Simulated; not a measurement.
Species: Zn II. Configuration: [Ar] 3d10 4s1 (the NIST ground configuration). All-electron calculation, non-relativistic Kohn-Sham, exchange-only B88, spin-polarised, spherical densities, point nucleus; open shells are filled with parallel spins first. Program: a radial shooting solver on a logarithmic mesh with Libxc functionals.

Normalised radial functions P(r) = r R(r), r in bohr:

```
   r/bohr * 3p up, o 3p down, + 4s down (the largest magnitude, 1.26, reaches the edge; | marks zero, & curves that meet)
 0.004934                             &+
 0.005653                             &+
 0.006477                             &+
 0.007421                             &+
 0.008434                             &+
 0.009662                             |&+
  0.01107                             |&+
  0.01268                             |&+
  0.01453                             |&+
  0.01665                             |&+
  0.01907                             | &
  0.02185                             | &
  0.02483                             | +&
  0.02845                             | +&
   0.0326                             | + &
  0.03735                             | +  &
  0.04279                             | +   &
  0.04902                             |+     &
  0.05616                             |+       &
  0.06434                             +         &
  0.07313                            +|          &
  0.08378                            +|            &
  0.09599                           + |             &
     0.11                          +  |             &
    0.126                         +   |             &
   0.1444                         +   |             &
   0.1654                         +   |           &
   0.1895                         +   |        &
   0.2153                          +  |     &
   0.2467                            +|&
   0.2827                        &    +
   0.3238                  &          | +
    0.371            &                |   +
   0.4251       o*                    |     +
    0.487    &                        |     +
   0.5579  &                          |     +
   0.6341  &                          |    +
   0.7265    &                        |  +
   0.8323       &                     |+
   0.9536           &              +  |
    1.093               &       +     |
    1.252                   &+        |
    1.434                 +    &      |
    1.643               +         &   |
    1.867              +           &  |
    2.139              +             &|
    2.451               +            &|
    2.808                 +           &
    3.217                   +         &
    3.686                     +       &
    4.223                       +     &
    4.838                         +   &
    5.499                           + &
      6.3                            +&
    7.217                            +&
    8.269                             &
```

3p up: eigenvalue -90.725 eV, 1 radial node at r = 0.251 bohr, <r> = 0.719 bohr, 90 % of the charge inside 1.11 bohr. 3p down: eigenvalue -90.712 eV, 1 radial node at r = 0.251 bohr, <r> = 0.718 bohr, 90 % of the charge inside 1.11 bohr. 4s down (empty): eigenvalue -12.036 eV, 3 radial nodes at r = 0.0666, 0.274, 0.857 bohr, <r> = 2.46 bohr, 90 % of the charge inside 3.75 bohr.

The run behind this took 0.13 s of wall time on one thread (processor not recorded).
